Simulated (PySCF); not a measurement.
Calculated molecular-ion clusters (M+•, centroid m/z and relative intensity) of several compounds:

1. 107.0730 (100.0), 108.0761 (8.0)
2. 106.0788 (100.0), 107.0823 (5.6), 108.0841 (0.3)
3. 151.9714 (100.0), 152.9737 (3.0), 153.9672 (4.5)
4. 113.0655 (100.0), 114.0670 (11.0), 115.0632 (3.8)

Lines and terms under 0.3 % are left out. Candidates, as SMILES:
A. `C=C1CC[C@H]1N[SiH3]`
B. `C[C@@H]1C=CC[C@H]1C#N`
C. `COC[C@H](C)CF`
D. `C#CS(F)(F)(F)(F)F`

Task: Match clusters and compounds, and give each formula.

Result: 
1 = B, C7H9N, monoisotopic mass of the neutral 107.0735 u; relative to that species, one 13C gives 7.6 % at +1 and one 15N gives 0.4 % at +1.
2 = C, C5H11FO, monoisotopic mass of the neutral 106.0794 u; relative to that species, one 13C gives 5.4 % at +1.
3 = D, C2HF5S, monoisotopic mass of the neutral 151.9719 u; relative to that species, one 13C gives 2.2 % at +1, one 33S gives 0.8 % at +1 and one 34S gives 4.5 % at +2.
4 = A, C5H11NSi, monoisotopic mass of the neutral 113.0661 u; relative to that species, one 13C gives 5.4 % at +1, one 29Si gives 5.1 % at +1, one 15N gives 0.4 % at +1 and one 30Si gives 3.3 % at +2.

Task: Weight all lines of cluster 1 by their intensities. What mean results?

Result: 107.153 u over all lines, faint ones too (the ion lacks one electron, 0.0005 u); standard atomic weights give 107.156 g/mol for C7H9N.

Task: Give the exact less the nominal mass of each, in mDa.

Result: C5H11NSi +66.1, C7H9N +73.5, C5H11FO +79.4, C2HF5S -28.1 (neutral, monoisotopic).

Abundances used (%; other tables differ somewhat): 12C 98.93, 13C 1.07; 14N 99.632, 15N 0.368; 1H 99.9885, 2H 0.0115; 16O 99.757, 17O 0.038, 18O 0.205; 32S 94.93, 33S 0.76, 34S 4.29, 36S 0.02; 28Si 92.2297, 29Si 4.6832, 30Si 3.0872.

Cost: 4 timed runs behind this (inputs of 9 to 18 atoms) needed 29 to 79 s of wall time each, on one thread of Arm Neoverse N1 or Intel Xeon at 2.5 GHz (where recorded). Some hosts were shared with other jobs.
